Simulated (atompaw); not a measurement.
## An all-electron radial function and its pseudo partner (Lr (Z = 103))

Columns: radius, all-electron u(r) and pseudo u(r) of the 6p shell (level -29.96 eV) of lawrencium in the configuration [Xe] 4f14 5d10 5f14 6s2 6p6 6d1 7s2 7p0; LDA (PW92), scalar-relativistic, PAW (atompaw) scheme, atompaw 4.2.0.5.

| r (bohr) | all-electron | pseudo |
| --- | --- | --- |
| 0.094 | -0.2492 | 0.0128 |
| 0.188 | 0.2641 | 0.0507 |
| 0.283 | 0.2110 | 0.1120 |
| 0.377 | -0.2373 | 0.1922 |
| 0.471 | -0.4882 | 0.2871 |
| 0.565 | -0.4376 | 0.3915 |
| 0.660 | -0.1952 | 0.5007 |
| 0.754 | 0.1070 | 0.6066 |
| 0.848 | 0.3909 | 0.7046 |
| 0.942 | 0.6201 | 0.7899 |
| 1.037 | 0.7864 | 0.8591 |
| 1.131 | 0.8907 | 0.9081 |
| 1.225 | 0.9449 | 0.9361 |
| 1.319 | 0.9600 | 0.9434 |
| 1.413 | 0.9462 | 0.9311 |
| 1.508 | 0.9118 | 0.9016 |
| 1.602 | 0.8641 | 0.8588 |
| 1.696 | 0.8085 | 0.8063 |
| 1.790 | 0.7486 | 0.7480 |
| 1.885 | 0.6868 | 0.6867 |
| 1.979 | 0.6264 | 0.6264 |
| 2.073 | 0.5682 | 0.5682 |
| 2.167 | 0.5130 | 0.5130 |
| 2.262 | 0.4608 | 0.4608 |
| 2.356 | 0.4131 | 0.4131 |
| 2.450 | 0.3693 | 0.3693 |

**Question.** How many radial nodes do the two functions have?

**Answer.** The all-electron 6p function has n − l − 1 = 4 (the table is too coarse to show those close to the nucleus); the pseudo-wave has 0, since the states of the same l below it are removed with the core.

**Question.** At about which radius was the pseudo-wave matched?

**Answer.** 2.05 bohr. The columns agree to 0.0005 from 1.89 bohr on; several derivatives are matched, so the curves merge somewhat inside the radius.

**Question.** Is the pseudo-wave norm-conserving?

**Answer.** No, it belongs to a PAW set: the norm inside the radius is not constrained, and the difference is carried by the augmentation charge.

Timing: the atompaw run behind this took 7.5 s of wall time on one thread (processor not recorded).
